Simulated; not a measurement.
All-electron atom: Po III in [Hg] 6p2. Calculated with a radial shooting solver on a logarithmic mesh with Libxc functionals: scalar-relativistic Kohn-Sham, PBEsol, spin-polarised, spherical densities, finite nucleus; open shells are filled with parallel spins first (spin-orbit coupling, left out, can overturn this in heavy ions); Fermi nuclear charge, rms radius 5.5628 fm.

Normalised radial functions P(r) = r R(r), r in bohr:

| r | 6s down |
|---|---|
| 0.001134 | 0.0451 |
| 0.001331 | 0.0502 |
| 0.001562 | 0.0556 |
| 0.001833 | 0.0614 |
| 0.002151 | 0.0673 |
| 0.002524 | 0.0734 |
| 0.002962 | 0.0794 |
| 0.003476 | 0.0851 |
| 0.004079 | 0.0902 |
| 0.004787 | 0.0942 |
| 0.005618 | 0.0965 |
| 0.006593 | 0.0967 |
| 0.007675 | 0.0940 |
| 0.009007 | 0.0875 |
| 0.01057 | 0.0765 |
| 0.0124 | 0.0601 |
| 0.01456 | 0.0380 |
| 0.01708 | 0.0101 |
| 0.02004 | -0.0228 |
| 0.02352 | -0.0587 |
| 0.0276 | -0.0943 |
| 0.03239 | -0.1250 |
| 0.03801 | -0.1446 |
| 0.04461 | -0.1463 |
| 0.05235 | -0.1245 |
| 0.06143 | -0.0762 |
| 0.07209 | -0.0044 |
| 0.0846 | 0.0802 |
| 0.09928 | 0.1584 |
| 0.1165 | 0.2055 |
| 0.1367 | 0.1980 |
| 0.1604 | 0.1241 |
| 0.1883 | -0.0059 |
| 0.221 | -0.1555 |
| 0.2593 | -0.2690 |
| 0.3043 | -0.2915 |
| 0.3571 | -0.1953 |
| 0.419 | 0.0005 |
| 0.4918 | 0.2301 |
| 0.5771 | 0.4035 |
| 0.6772 | 0.4426 |
| 0.7947 | 0.3144 |
| 0.9326 | 0.0459 |
| 1.094 | -0.2867 |
| 1.274 | -0.5770 |
| 1.495 | -0.7824 |
| 1.755 | -0.8494 |
| 2.059 | -0.7857 |
| 2.416 | -0.6325 |
| 2.836 | -0.4453 |
| 3.327 | -0.2726 |
| 3.905 | -0.1431 |
| 4.582 | -0.0631 |
| 5.377 | -0.0228 |
| 6.311 | -0.0066 |
| 7.405 | -0.0015 |
| 8.69 | -0.0002 |
| 10.2 | 0.0000 |
| 11.97 | 0.0000 |
| 14.04 | 0.0000 |

6s down: eigenvalue -33.190 eV, 5 radial nodes at r = 0.0180, 0.0727, 0.187, 0.419, 0.954 bohr, <r> = 1.96 bohr, 90 % of the charge inside 2.81 bohr.

Timing: the run behind this took 0.53 s of wall time on one thread (processor not recorded).
